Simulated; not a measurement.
Ionisation ladder of germanium, from Ge to Ge21+. Each ion is in the ground configuration listed by NIST, and IE = E(next ion) - E(this ion). Method: non-relativistic Kohn-Sham, LDA (Slater exchange, Perdew-Wang correlation), spin-unpolarised, spherical densities, point nucleus; computed with a radial shooting solver on a logarithmic mesh with Libxc functionals.

species      configuration  E (hartree)  IE, Delta-SCF (eV)  <r> HOMO (bohr)  IE, NIST (eV)       kind  error (eV)
Ge       [Ar] 3d10 4s2 4p2  -2073.79429               7.659             2.88          7.899       exp.      -0.241
Ge+      [Ar] 3d10 4s2 4p1  -2073.51284              15.717             2.54         15.935       exp.      -0.218
Ge2+         [Ar] 3d10 4s2  -2072.93527              34.663             1.96         34.058       exp.      +0.605
Ge3+         [Ar] 3d10 4s1  -2071.66143              45.917             1.86         45.716       exp.      +0.201
Ge4+             [Ar] 3d10  -2069.97403              91.895            0.714          90.50       exp.      +1.395
Ge5+              [Ar] 3d9  -2066.59695              119.41            0.681          115.9  semi-emp.        +3.5
Ge6+              [Ar] 3d8  -2062.20883              149.07            0.653            145     theory        +4.2
Ge7+              [Ar] 3d7  -2056.73071              180.74            0.628            176     theory        +4.3
Ge8+              [Ar] 3d6  -2050.08875              214.31            0.606            213     theory        +1.8
Ge9+              [Ar] 3d5  -2042.21293              249.71            0.587            252     theory        -2.4
Ge10+             [Ar] 3d4  -2033.03620              286.87            0.569            286     theory        +0.9
Ge11+             [Ar] 3d3  -2022.49398              325.73            0.552            326     theory        -0.3
Ge12+             [Ar] 3d2  -2010.52375              366.23            0.537            367     theory        -0.8
Ge13+             [Ar] 3d1  -1997.06490              408.34            0.523            407     theory        +1.3
Ge14+                 [Ar]  -1982.05859              528.48            0.553            528  semi-emp.        +0.6
Ge15+         [Ne] 3s2 3p5  -1962.63735              569.54            0.545          567.3  semi-emp.        +2.2
Ge16+         [Ne] 3s2 3p4  -1941.70708              611.37            0.537            609  semi-emp.        +2.3
Ge17+         [Ne] 3s2 3p3  -1919.23954              653.91            0.530            663  semi-emp.        -8.9
Ge18+         [Ne] 3s2 3p2  -1895.20868              697.07            0.522            707  semi-emp.        -9.6
Ge19+         [Ne] 3s2 3p1  -1869.59170              740.71            0.515            744  semi-emp.        -3.3
Ge20+             [Ne] 3s2  -1842.37119              828.45            0.525            837  semi-emp.        -8.7
Ge21+             [Ne] 3s1  -1811.92631              869.11            0.519         880.44  semi-emp.       -11.3

Reference values: NIST Atomic Spectra Database (exp. = measured, semi-emp. = semi-empirical, theory = theoretical value adopted there). Errors are taken from the NIST values before rounding. The ionisation energy per charge of the ion left behind rises most, in proportion, at Ge4+ ([Ar] 3d10), from 11.479 to 18.379 eV. Against the entries that are not theoretical the mean signed error is -0.2 % and the largest -3.0 %. Relativity is left out here; it binds the outer s electron of Ge21+ more strongly by about 6.9 eV or 0.79 % (one-electron estimate). Spin polarisation and multiplet splitting are left out, so open shells lie too high by an amount that depends on their filling.

Beside tabulated values, note that spin-unpolarised runs miss the spin-polarisation part of the exchange energy of open shells.

Run times: 23 timed runs behind this took 0.03 to 0.08 s of wall time each (median 0.05 s), on one thread (processor not recorded).
